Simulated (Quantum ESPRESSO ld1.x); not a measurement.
Values are calculated unless marked as measured or tabulated.
All-electron atom: the rubidium ion Rb+ in [Kr] (the NIST ground configuration). Level of theory: Dirac Kohn-Sham, PBEsol, spin-unpolarised, spherical densities, point nucleus (ld1.x of Quantum ESPRESSO 7.5).

Normalised radial functions P(r) = r R(r) (large component), r in bohr:

```
   r/bohr * 3s1/2, o 3d5/2 (the largest magnitude, 1.53, reaches the edge; | marks zero, & curves that meet)
 0.004468                             o   *
 0.005817                             o    *
 0.007575                             o     *
 0.009943                             o      *
  0.01295                             o       *
  0.01686                             o        *
  0.02195                             o        *
  0.02858                             o       *
  0.03722                             |o   *
  0.04846                             |&
  0.06361                         *   | o
  0.08283                   *         |   o
   0.1079              *              |     o
   0.1404               *             |         o
   0.1829                     *       |             o
   0.2381                             |    *             o
   0.3101                             |                  *   o
    0.407                             |                       o  *
     0.53                             |                     o   *
   0.6901                             |                o*
   0.8986                             |        * o
     1.17                             |  *  o
    1.524                             |*o
    1.984                             *o
    2.604                             &
    3.391                             &
    4.415                             &
    5.749                             &
```

3s1/2: eigenvalue -303.16 eV, 2 radial nodes at r = 0.0518, 0.217 bohr, <r> = 0.511 bohr, 90 % of the charge inside 0.759 bohr. 3d5/2: eigenvalue -109.06 eV, 0 radial nodes, <r> = 0.527 bohr, 90 % of the charge inside 0.859 bohr.

The run behind this needed 0.79 s (wall time) on one thread (processor not recorded).
